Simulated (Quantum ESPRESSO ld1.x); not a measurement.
The numbers below are computed, except where a source is named.
Species: Pd3+. Configuration: [Kr] 4d6.5 4f0.5 (fractional occupations, a model configuration).

Code: ld1.x of Quantum ESPRESSO 7.5. Model: Dirac Kohn-Sham, PBEsol, spin-unpolarised, spherical densities, point nucleus; open shells fill j = l - 1/2 first.

Energy parts (eV):
part                   energy
total                 -137187
kinetic                143294
electron-nucleus      -330692
Hartree                 54025
exchange-correlation    -3814

Orbitals (lengths in bohr, moments of r in powers of bohr; <r^-3> diverges for s and p1/2; r(90%) holds 90 % of the orbital's charge):
orbital  occ.  eigenvalue (eV)     <r^2>  r(90%)      <r>   <r^-3>  small-component weight
1s1/2       2         -24185.3  0.001372  0.0572  0.03186        -                2.83e-02
2s1/2       2         -3570.48   0.02252   0.214   0.1380        -                5.91e-03
2p1/2       2         -3315.70   0.01686   0.192   0.1172        -                5.92e-03
2p3/2       4         -3156.44   0.01819   0.199   0.1221     3250                5.69e-03
3s1/2       2         -681.511    0.1647   0.559   0.3793        -                1.65e-03
3p1/2       2         -580.984    0.1604   0.560   0.3713        -                1.59e-03
3p3/2       4         -553.208    0.1697   0.576   0.3821    575.9                1.53e-03
3d3/2       4         -375.115    0.1510   0.564   0.3555    87.77                1.42e-03
3d5/2       6         -369.572    0.1538   0.569   0.3590    82.84                1.40e-03
4s1/2       2         -130.257    0.9901    1.36   0.9354        -                4.18e-04
4p1/2       2         -98.7475     1.141    1.47   0.9998        -                3.66e-04
4p3/2       4         -94.0934     1.207    1.51    1.028    96.62                3.49e-04
4d3/2       4         -45.7173     1.908    1.96    1.274    9.720                2.31e-04
4d5/2     2.5         -45.1179     1.944    1.98    1.286    9.113                2.27e-04
4f5/2     0.5         -11.1549     18.42    6.12    3.975  0.08323                2.23e-05
4f7/2       0         -11.1523     18.44    6.12    3.977  0.08268                2.22e-05
5s1/2       0         -32.5614     6.147    3.36    2.342        -                8.28e-05
5p1/2       0         -25.2660     8.158    3.90    2.693        -                6.41e-05
5p3/2       0         -24.6317     8.554    3.99    2.759    13.25                6.16e-05

The highest occupied level is 4f5/2 at -11.155 eV. The configuration is held as typed, so some empty levels lie below it. The density falls to 0.001 e/bohr^3 at r = 3.52 bohr.

Cost: the calculation behind this took 1.4 s of wall time on one thread (processor not recorded).
